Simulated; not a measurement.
def2 core potentials replace the inner electrons of Sr.

Level of theory: frozen-core CCSD(T)/def2-SVP // B3LYP-D3(BJ)/def2-SVP.

Input:
```yaml
crystal:
  periodic: [false, false, false]
  atoms:
    - { symbol: Sr, position_ang: [0.001403, -0.011054, 0.000008] }
    - { symbol: C, position_ang: [0.005002, 1.211746, 2.546784] }
    - { symbol: C, position_ang: [-1.145409, 0.37747, 2.552142] }
    - { symbol: C, position_ang: [-0.707444, -0.974455, 2.559859] }
    - { symbol: C, position_ang: [0.713683, -0.975762, 2.557966] }
    - { symbol: C, position_ang: [1.154004, 0.37543, 2.551197] }
    - { symbol: H, position_ang: [0.006109, 2.302214, 2.594979] }
    - { symbol: H, position_ang: [-2.181915, 0.71557, 2.604978] }
    - { symbol: H, position_ang: [-1.348981, -1.855536, 2.619831] }
    - { symbol: H, position_ang: [1.35374, -1.858008, 2.616726] }
    - { symbol: H, position_ang: [2.191125, 0.711716, 2.603652] }
    - { symbol: C, position_ang: [-0.00218, 1.206839, -2.548855] }
    - { symbol: C, position_ang: [1.146223, 0.369723, -2.555622] }
    - { symbol: C, position_ang: [0.704924, -0.981177, -2.5585] }
    - { symbol: C, position_ang: [-0.716188, -0.978904, -2.555406] }
    - { symbol: C, position_ang: [-1.15317, 0.373337, -2.549626] }
    - { symbol: H, position_ang: [-0.000572, 2.297222, -2.598926] }
    - { symbol: H, position_ang: [2.183427, 0.705111, -2.61206] }
    - { symbol: H, position_ang: [1.344204, -1.863958, -2.617695] }
    - { symbol: H, position_ang: [-1.358419, -1.859746, -2.611371] }
    - { symbol: H, position_ang: [-2.189568, 0.712122, -2.60006] }
basis:
  gaussian: { orbitals: def2-SVP }
correlation:
  method: ccsd_t
```

Output:

```
Functional definition: HF
2196 factors; integrals over basis functions are off by at most 1.6e-3 eV
mean field evaluation 1: about -11274.9354 eV, gradient 4.8e1 eV
mean field evaluation 2: about -11274.9822 eV, gradient 4.8e1 eV
mean field evaluation 4: about -11282.0787 eV, gradient 5.2e0 eV
mean field evaluation 8: about -11282.1725 eV, gradient 8.0e-2 eV
mean field evaluation 16: about -11280.7447 eV, gradient 2.3e1 eV
mean field -11282.17248453 eV, -414.6121914753 hartree, gradient 7.9e-7 eV, S^2 0.000000; 0 other end points of the search recorded, 0 dependent functions left out
10 core orbitals not correlated
reference -11282.17248453 eV, -414.6121914753 hartree; 30, 30 occupied and 173, 173 virtual orbitals, 2196 factors
second order -39.43207850 eV of doubles, -0.00000000 eV of singles
cycle   1  -39.74154561 eV  change   -3.1e-1 eV  update   1.4e-1
cycle   2  -40.80057058 eV  change    -1.1e0 eV  update   4.0e-2
cycle   3  -40.98763372 eV  change   -1.9e-1 eV  update   1.6e-2
cycle   4  -40.98782359 eV  change   -1.9e-4 eV  update   3.6e-3
cycle   5  -40.99065472 eV  change   -2.8e-3 eV  update   1.1e-3
cycle   6  -40.99082313 eV  change   -1.7e-4 eV  update   2.6e-4
cycle   7  -40.99072640 eV  change    9.7e-5 eV  update   8.3e-5
cycle   8  -40.99074094 eV  change   -1.5e-5 eV  update   2.3e-5
perturbative correction -1.75713339 eV, -0.0645734612 hartree
Total energy: -11324.92035886 eV, -416.1831468816 hartree
```

Cost: around 17 core-minutes (rough).
